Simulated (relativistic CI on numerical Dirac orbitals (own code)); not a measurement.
**What each ingredient does to the levels of At⁴⁰⁺**

Base calculation: Dirac-Coulomb-Breit CI, KLI orbitals optimised for each configuration, QED by a radiative potential, unscaled Slater integrals.

Configurations in the expansion (outside the closed core [Ar] 3d10): 4s2 4p6 4d9, 4s2 4p6 4d8 4f, 4s2 4p5 4d10, 4s 4p6 4d10, 4s2 4p5 4d9 4f, 4s 4p6 4d9 4f, 4s2 4p6 4d8 5s, 4s2 4p6 4d7 4f 5s, 4s2 4p6 4d8 5p, 4s2 4p5 4d9 5s, 4s2 4p6 4d8 5f, 4s2 4p6 4d7 5s 5p, 4p6 4d10 4f, 4s2 4p5 4d9 5d, 4s 4p6 4d9 5s, 4s2 4p6 4d8 6p, 4p6 4d10 5p, 4p6 4d9 4f2, 4p6 4d8 4f3, 4p5 4d10 4f2, 4p5 4d9 4f3, 4p6 4d8 4f2 5s, 4p6 4d10 5s, 4p5 4d10 4f 5s, 4p6 4d9 5s2, 4p6 4d8 4f 5s2, 4p5 4d10 5s2, 4p5 4d9 4f 5s2. Double excitations out of closed p, d and f shells are left out; levels of such configurations are missing from the list, as are those of other unlisted configurations, and high levels can miss mixing partners. These lack a partner that the ground configuration has and come out too high: 4s2 4p6 4d8 5p, 4s2 4p5 4d9 5s, 4s2 4p6 4d8 5f, 4s2 4p5 4d9 5d, 4s2 4p6 4d8 6p.

Variants: (1) valence Slater integrals scaled by 0.9; (2) QED terms removed; (3) one mean potential for all configurations. Shifts of the energy above 4s2 4p6 4d9 2D_5/2, in cm⁻¹, for the lowest level and the first level of each name with at least 55 % of one term (blank where a level changes its place among those of its configuration and J or its character, or is not in the variant):

```json
{"Level": "4s2 4p6 4d9 2D_5/2", "Base": "0", "Δ(1)": "0", "Δ(2)": "0", "Δ(3)": "0"}
{"Level": "4s2 4p6 4d9 2D_3/2", "Base": "289186", "Δ(1)": "-326", "Δ(2)": "-689", "Δ(3)": "+29"}
{"Level": "4s2 4p6 4d8 4f 4I°_15/2", "Base": "2072552", "Δ(1)": "+4931", "Δ(2)": "+201", "Δ(3)": "-1253"}
{"Level": "4s2 4p6 4d8 4f 4H°_13/2", "Base": "2093168", "Δ(1)": "+3227", "Δ(2)": "+198", "Δ(3)": "-1252"}
{"Level": "4s2 4p6 4d8 4f 4F°_3/2", "Base": "2243419", "Δ(1)": "+9135", "Δ(2)": "-194", "Δ(3)": "-1270"}
{"Level": "4s2 4p6 4d8 4f 4I°_11/2", "Base": "2294068", "Δ(1)": "+3695", "Δ(2)": "-196", "Δ(3)": "-1270"}
{"Level": "4s2 4p6 4d8 4f 2K°_13/2", "Base": "2316807", "Δ(1)": "+1499", "Δ(2)": "-203", "Δ(3)": "-1261"}
{"Level": "4s2 4p6 4d8 4f 2K°_15/2", "Base": "2390433", "Δ(1)": "+1468", "Δ(2)": "-471", "Δ(3)": "-1283"}
{"Level": "4s2 4p6 4d8 4f 2I°_11/2", "Base": "2403463", "Δ(1)": "-6504", "Δ(2)": "-215", "Δ(3)": "-1255"}
```

At this charge energies of transitions that change n are usually good to better than 1 %, and those within a shell (Δn = 0) to a few per cent.

Ionisation energy from the two ground configurations alone: base 2007.56 eV. The NIST ASD value (theoretical) is 2007 eV.

LS names give the leading component of a level, which can be under half, so a name can repeat, a term be missing and a line seem to break the LS rules.

Cost: 4 timed runs behind this needed 7.4 to 8.6 s of wall time each, on one thread of Arm Neoverse V2. The hosts were shared with other jobs, which can slow a run.
